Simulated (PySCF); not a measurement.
# Multinuclear NMR of Bromomethylsilane

Geometry (Å), atoms numbered from 1 in this order:
```xyz
8

Si   -0.8781    0.1583   -0.0426
C     0.9789   -0.1315   -0.0856
Br    1.8937    1.4603    0.5601
H    -1.3025    0.4309    1.3520
H    -1.2182    1.3076   -0.9157
H    -1.5649   -1.0654   -0.5403
H     1.3500   -0.3163   -1.0927
H     1.2890   -0.9518    0.5601
```

PySCF 2.14.0 with density-fitted response routines calculation with σ from GIAO-B97-2/pcSseg-2 and geometry from PBE0-D3(BJ)/def2-TZVP; no solvent, relativity neglected, fast rotation and ring inversion assumed for equivalent nuclei, single conformer.

Question: Predict the $^{29}$Si NMR data.

Answer: 
```
atoms               environment  σ (ppm)  δ (ppm)
  Si1  silicon bonded to C, 3 H    409.1    -62.7
```

Shieldings were converted by a linear fit to measured shifts: $^{29}$Si (scatter 6.0 ppm rms, 28.9 ppm with the 5 outliers that the fit left out vs TMS, solution or neat liquid). Occasional misses reach two or three times the rms, and more in compound classes unlike the fitted ones.

On a 600 MHz spectrometer $^{29}$Si resonates near 119.2 MHz, so 1 ppm is 119.2 Hz.

Relativistic effects, spin–orbit coupling among them, are left out; they matter for Br and for the light atoms bonded to it.

Cost: the B97-2/pcSseg-2 NMR shielding run behind this (8 atoms in its input) needed 11 s of wall time on one thread of Intel Xeon 6975P-C, with a peak memory of 0.81 GiB. The host was shared with other jobs, which can slow a run.
